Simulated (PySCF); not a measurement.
Species: CH10O2PSi3 (doublet state).
Geometry (GFN2-xTB, Å), atoms numbered from 1 in this order:
```xyz
17
CH10O2PSi3 angstrom
Si    -2.4745    1.5305    0.5499
O     -1.6988    0.2535   -0.0917
Si    -1.1767   -0.9708   -1.0009
C      0.1484   -1.8941    0.0108
O      1.3766   -1.2233    0.0722
Si     1.6406    0.3664    0.2166
P      3.8745    0.4249    0.3007
H     -2.8977    1.1013    1.8816
H     -1.4957    2.6135    0.5788
H     -3.6179    1.8268   -0.3119
H     -0.5948   -0.4099   -2.2156
H     -2.2943   -1.8841   -1.2369
H      0.3499   -2.8756   -0.4254
H     -0.2083   -2.0626    1.0335
H      1.0802    0.8673    1.4950
H      4.0798    0.5548   -1.0615
H      3.9016    1.7936    0.4939
```

The hyperfine couplings belong to this conformer and change with its torsions.

Identity: `[SiH3]O[SiH2]CO[SiH]P` [radical].

Computed with PySCF, UKS B3LYP, pcH-1 on C H O P Si, non-relativistic, mean-field spin-orbit, GIAO. Geometry: GFN2-xTB, one conformer, isolated molecule. Couplings are sensitive to structure, and on GFN2-xTB geometries they can be far from those on DFT ones, by a factor of two or more for some ions and for spin on atoms past the first row. No stability test was run, so a lower SCF solution isn't excluded.

Break the g tensor into its mass correction, gauge correction and orbital-Zeeman/spin–orbit terms.

| Δg (ppm) | 1 | 2 | 3 |
| --- | --- | --- | --- |
| relativistic mass correction | -169 | -169 | -169 |
| gauge correction | 7 | 38 | 53 |
| orbital Zeeman/spin–orbit | -822 | 313 | 2834 |
| total | -984 | 182 | 2718 |

So g = 2.00134, 2.00250, 2.00504 and g_iso = 2.00296; the tensor is rhombic: the two nearest values differ by 31 % of g3 − g1. 

At 9.473 GHz, how far is the centre of the isotropic spectrum from where a free electron (g = 2.002319) resonates?

B = hν/(g μB) with μB/h = 13.99624 MHz/mT gives 338.02 mT for the free electron and 337.91 mT at g_iso, 0.11 mT lower.

What effective moment and Curie constant follow for a powder?

With the mean of g² = 4.0118 and S(S+1) = 0.75: μ_eff = √(⟨g²⟩S(S+1)) = 1.735 μB and χT = 0.12505·⟨g²⟩·S(S+1) = 0.376 cm³ K/mol (cgs; spin-Hamiltonian part alone).

In a frozen sample, at which fields do the three g values resonate at 9.5, 34, 94 and 263 GHz (hyperfine left aside), and which band first spreads them over more than twice a line width of 0.5 mT?

| band | GHz | B(g3) mT | B(g2) mT | B(g1) mT | spread mT |
| --- | --- | --- | --- | --- | --- |
| X | 9.5 | 338.52 | 338.95 | 339.15 | 0.63 |
| Q | 34.0 | 1211.56 | 1213.09 | 1213.80 | 2.24 |
| W | 94.0 | 3349.61 | 3353.85 | 3355.80 | 6.20 |
| J | 263.0 | 9371.77 | 9383.64 | 9389.11 | 17.34 |

The spread grows in proportion to the frequency. Q band is the first where it exceeds 1.0 mT.

The largest Mulliken spin populations are on Si6 (+0.73), P7 (+0.11) and O5 (+0.08). No atom but Si6 exceeds +0.15. The angles at Si6 add up to 321.0°, so it is pyramidal.

The HOMO–LUMO gaps are 4.94 eV among the α and 4.65 eV among the β orbitals.

Run time: the PySCF run behind this (17 atoms in its input) needed 2 min (wall time) on one thread of Arm Neoverse V2, with a peak memory of 1.2 GiB. The host was shared, so the time is rough.
